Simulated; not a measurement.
The numbers below are computed, except where a source is named.
At I, 85 electrons, occupied as [Xe] 4f14 5d10 6s1 6p6 (not the ground configuration).

Code: a radial shooting solver on a logarithmic mesh with Libxc functionals. Model: scalar-relativistic Kohn-Sham, PBE, spin-polarised, spherical densities, point nucleus; open shells are filled with parallel spins first (spin-orbit coupling, left out, can overturn this in heavy ions).

Energy parts (eV):
part                       energy
total                  -622255.30
kinetic                 711401.53
electron-nucleus      -1559575.95
Hartree                 237104.67
exchange-correlation    -11185.53

Orbitals (lengths in bohr, moments of r in powers of bohr; <r^-3> diverges for s and p1/2):
orbital  occ.  eigenvalue (eV)      <r^2>  <r^-3>
1s up       1        -95946.60  0.0003248       -
1s down     1        -95946.56  0.0003248       -
2s up       1        -17395.22   0.004905       -
2s down     1        -17395.20   0.004905       -
2p up       3        -14789.17   0.004237   34190
2p down     3        -14789.15   0.004237   34190
3s up       1        -4245.535    0.03148       -
3s down     1        -4245.510    0.03148       -
3p up       3        -3506.476    0.03294    8043
3p down     3        -3506.451    0.03294    8043
3d up       5        -2788.695    0.02731   952.5
3d down     5        -2788.673    0.02731   952.5
4s up       1        -1001.296     0.1488       -
4s down     1        -1001.257     0.1488       -
4p up       3        -759.3565     0.1713    2019
4p down     3        -759.3128     0.1713    2019
4d up       5        -490.4278     0.1903   213.6
4d down     5        -490.3774     0.1903   213.6
4f up       7        -196.2327     0.2071   44.99
4f down     7        -196.1783     0.2071   45.00
5s up       1        -188.2608     0.6955       -
5s down     1        -188.1665     0.6952       -
5p up       3        -118.5546     0.9008   409.3
5p down     3        -118.4318     0.8990   409.8
5d up       5         -41.3137      1.442   30.94
5d down     5         -41.0164      1.432   31.17
6s up       1         -20.6857      4.199       -
6s down     0         -19.9282      4.250       -
6p up       3          -7.5510      7.489   42.59
6p down     3          -7.0224      7.805   40.48

The highest occupied level is 6p down at -7.022 eV. The configuration is held as typed, so some empty levels lie below it. Spin moment in Bohr magnetons: 1. The density falls to 0.001 e/bohr^3 at r = 4.68 bohr. Summed over all electrons, <r^2> = 77.94 bohr^2, which gives a Langevin (diamagnetic) susceptibility term of -61.7 x 10^-6 cm^3/mol.

Run time: the calculation behind this took 0.35 s of wall time on one thread (processor not recorded).
